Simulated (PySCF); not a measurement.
PySCF input (M06-2X/def2-TZVPD):

```python
from pyscf import gto, scf, dft

mol = gto.M(
    atom='''
    Sn    0.09740211   -0.03165400   -0.02386111
    O     1.78791550   -0.58104164   -0.43799501
    F    -0.94730905   -0.26704864    1.55563318
    F    -1.18307202    0.95938567   -1.03374258
    ''',
    basis='def2-tzvpd',
    ecp='def2-tzvp',
    charge=0,
    spin=0,
    verbose=4,
)

mf = dft.RKS(mol, xc='m062x').density_fit(auxbasis='def2-universal-jkfit')
mf.grids.level = 4
mf.conv_tol = 1e-9
mf.max_cycle = 100
mf.max_memory = 1500
mf.kernel()
if not mf.converged:
    mf = mf.newton()
    mf.kernel(mf.make_rdm1())
mf.analyze()
```

Output:

```
ECP def2-tzvp not found for  O
ECP def2-tzvp not found for  F
PySCF version 2.14.0

[INPUT] verbose = 4
[INPUT] num. atoms = 4
[INPUT] num. electrons = 48
[INPUT] charge = 0
[INPUT] spin (= nelec alpha-beta = 2S) = 0
[INPUT] symmetry False subgroup None
[INPUT] Mole.unit = angstrom
[INPUT] Symbol           X                Y                Z      unit          X                Y                Z       unit  Magmom
[INPUT]  1 Sn     0.097402110000  -0.031654000000  -0.023861110000 AA    0.184063311855  -0.059817390747  -0.045090962928 Bohr   0.0
[INPUT]  2 O      1.787915500000  -0.581041640000  -0.437995010000 AA    3.378670628865  -1.098009566568  -0.827690612826 Bohr   0.0
[INPUT]  3 F     -0.947309050000  -0.267048640000   1.555633180000 AA   -1.790154659822  -0.504648791538   2.939720660486 Bohr   0.0
[INPUT]  4 F     -1.183072020000   0.959385670000  -1.033742580000 AA   -2.235682103436   1.812976164132  -1.953490359501 Bohr   0.0

nuclear repulsion = 198.167769842025
number of shells = 60
number of NR pGTOs = 262
number of NR cGTOs = 176
basis = def2-tzvpd
ecp = def2-tzvp

******** <class 'pyscf.df.df_jk.DFRKS'> ********
method = DFRKS
initial guess = minao
damping factor = 0
level_shift factor = 0
DIIS = <class 'pyscf.scf.diis.CDIIS'>
diis_start_cycle = 1
diis_space = 8
diis_damp = 0
SCF conv_tol = 1e-09
SCF conv_tol_grad = None
SCF max_cycles = 100
direct_scf = False
XC library pyscf.dft.libxc version 7.1.2
    S. Lehtola, C. Steigemann, M. J. T. Oliveira, and M. A. L. Marques,  SoftwareX 7, 1–5 (2018)
XC functionals = m062x
    Y. Zhao and D. G. Truhlar,  Theor. Chem. Acc. 120, 215 (2008)
    Y. Zhao and D. G. Truhlar,  Theor. Chem. Acc. 120, 215 (2008)
radial grids:
    Treutler-Ahlrichs [JCP 102, 346 (1995); DOI:10.1063/1.469408] (M4) radial grids

becke partition: Becke, JCP 88, 2547 (1988); DOI:10.1063/1.454033
pruning grids: <function nwchem_prune>
grids dens level: 4
symmetrized grids: False
atomic radii adjust function: <function treutler_atomic_radii_adjust>
small_rho_cutoff = 0
Set gradient conv threshold to 3.16228e-05
Initial guess from minao.
tot grids = 118064
******** <class 'pyscf.df.df.DF'> ********
auxbasis = def2-universal-jkfit
init E= -452.048923966111
  HOMO = -0.792967529738194  LUMO = -0.672107190042976  gap/eV = 3.28878
cycle= 1 E= -488.597703329261  delta_E= -36.5  |g|=    2  |ddm|= 32.6
  HOMO = -0.294647881496161  LUMO = -0.0233187360593625  gap/eV = 7.38324
[...]
cycle= 12 E= -489.180096625013  delta_E= -9.16e-11  |g|= 4.65e-06  |ddm|= 4e-05
  HOMO = -0.395216764715049  LUMO = -0.111906106976285  gap/eV = 7.70928
Extra cycle  E= -489.180096625008  delta_E= 4.32e-12  |g|= 6.34e-06  |ddm|= 7.82e-06
converged SCF energy = -489.180096625008
**** SCF Summaries ****
Total Energy =                        -489.180096625008218
Nuclear Repulsion Energy =             198.167769842025137
One-electron Energy =                -1153.213319653690405
Two-electron Energy =                  465.865453186657135
Two-electron Coulomb Energy =          513.355116278283958
DFT Exchange-Correlation Energy =      -47.489663091626831
HOMO-LUMO gap [eV] =                     7.709275671309610
**** MO energy ****
MO #1   energy= -25.2562466569667  occ= 2
MO #2   energy= -25.2562323294476  occ= 2
MO #3   energy= -19.6488641847341  occ= 2
MO #4   energy= -5.42177171989212  occ= 2
MO #5   energy= -3.74551158066716  occ= 2
MO #6   energy= -3.73542164261753  occ= 2
MO #7   energy= -3.72884365698582  occ= 2
MO #8   energy= -1.34937091654276  occ= 2
MO #9   energy= -1.34182634425625  occ= 2
MO #10  energy= -1.2624321552855   occ= 2
MO #11  energy= -1.25282156069912  occ= 2
MO #12  energy= -1.24729183810239  occ= 2
MO #13  energy= -1.24123638788964  occ= 2
MO #14  energy= -1.21044784783102  occ= 2
MO #15  energy= -1.02377496926471  occ= 2
MO #16  energy= -0.632061116303969 occ= 2
MO #17  energy= -0.557843839533954 occ= 2
MO #18  energy= -0.546120421218206 occ= 2
MO #19  energy= -0.546009486528916 occ= 2
MO #20  energy= -0.530846671727956 occ= 2
MO #21  energy= -0.522182157921506 occ= 2
MO #22  energy= -0.449110555869431 occ= 2
MO #23  energy= -0.397016149119308 occ= 2
MO #24  energy= -0.395216764715049 occ= 2
MO #25  energy= -0.111906106976285 occ= 0
MO #26  energy= -0.0716640363237708 occ= 0
MO #27  energy= 0.0120773372145523 occ= 0
MO #28  energy= 0.0248092210566696 occ= 0
MO #29  energy= 0.0337350920727363 occ= 0
MO #30  energy= 0.0643402868198866 occ= 0
MO #31  energy= 0.0668769007255929 occ= 0
MO #32  energy= 0.0758840868741056 occ= 0
MO #33  energy= 0.0796631597402331 occ= 0
MO #34  energy= 0.0829428992905963 occ= 0
MO #35  energy= 0.0883378993306115 occ= 0
MO #36  energy= 0.107980234502653  occ= 0
MO #37  energy= 0.128769018307812  occ= 0
MO #38  energy= 0.143257263801385  occ= 0
MO #39  energy= 0.156030222560224  occ= 0
MO #40  energy= 0.159620346917686  occ= 0
MO #41  energy= 0.168435922966277  occ= 0
MO #42  energy= 0.174275921837062  occ= 0
MO #43  energy= 0.190154131197582  occ= 0
MO #44  energy= 0.206209070322413  occ= 0
MO #45  energy= 0.209550653219494  occ= 0
MO #46  energy= 0.240160888889443  occ= 0
MO #47  energy= 0.263737934954908  occ= 0
MO #48  energy= 0.26578764385139   occ= 0
MO #49  energy= 0.283685278861704  occ= 0
MO #50  energy= 0.29966624226916   occ= 0
MO #51  energy= 0.323548065545748  occ= 0
MO #52  energy= 0.335772374762439  occ= 0
MO #53  energy= 0.388784916523603  occ= 0
MO #54  energy= 0.413219534801646  occ= 0
MO #55  energy= 0.41844767076582   occ= 0
MO #56  energy= 0.457255230902551  occ= 0
MO #57  energy= 0.47496023886458   occ= 0
MO #58  energy= 0.488419620973542  occ= 0
MO #59  energy= 0.541632802636363  occ= 0
MO #60  energy= 0.560120338526111  occ= 0
MO #61  energy= 0.571098999601613  occ= 0
MO #62  energy= 0.579884772967042  occ= 0
MO #63  energy= 0.590899888505946  occ= 0
MO #64  energy= 0.598076254809775  occ= 0
MO #65  energy= 0.613612638908799  occ= 0
MO #66  energy= 0.634518658280495  occ= 0
MO #67  energy= 0.675938920139108  occ= 0
MO #68  energy= 0.691608929024859  occ= 0
MO #69  energy= 0.693921307290654  occ= 0
MO #70  energy= 0.706015214751238  occ= 0
MO #71  energy= 0.737023268426673  occ= 0
MO #72  energy= 0.752993806923005  occ= 0
MO #73  energy= 0.783107622702103  occ= 0
MO #74  energy= 0.804568134402611  occ= 0
MO #75  energy= 0.818173373343636  occ= 0
MO #76  energy= 0.818396215050056  occ= 0
MO #77  energy= 0.860181544466294  occ= 0
MO #78  energy= 0.866288093603748  occ= 0
MO #79  energy= 0.974760548860002  occ= 0
MO #80  energy= 0.979823824511771  occ= 0
MO #81  energy= 0.985684012532193  occ= 0
MO #82  energy= 1.02919074338623   occ= 0
MO #83  energy= 1.02935683157992   occ= 0
MO #84  energy= 1.04740690219448   occ= 0
MO #85  energy= 1.04914544210274   occ= 0
MO #86  energy= 1.07656357231809   occ= 0
MO #87  energy= 1.09655263557332   occ= 0
MO #88  energy= 1.1109703064354    occ= 0
MO #89  energy= 1.16543824543431   occ= 0
MO #90  energy= 1.18278229204124   occ= 0
MO #91  energy= 1.19905256573807   occ= 0
MO #92  energy= 1.20510965334763   occ= 0
MO #93  energy= 1.21175248770738   occ= 0
MO #94  energy= 1.28124240883122   occ= 0
MO #95  energy= 1.35038053470527   occ= 0
MO #96  energy= 1.43718229906104   occ= 0
MO #97  energy= 1.54645914960798   occ= 0
MO #98  energy= 1.80683202579088   occ= 0
MO #99  energy= 1.80868977434677   occ= 0
MO #100 energy= 1.98643693301074   occ= 0
MO #101 energy= 1.9987737400663    occ= 0
MO #102 energy= 2.18808824932147   occ= 0
MO #103 energy= 2.25907956844933   occ= 0
MO #104 energy= 2.2876552886038    occ= 0
MO #105 energy= 2.29904793974377   occ= 0
MO #106 energy= 2.30615935178434   occ= 0
MO #107 energy= 2.30815545430417   occ= 0
[...]
```
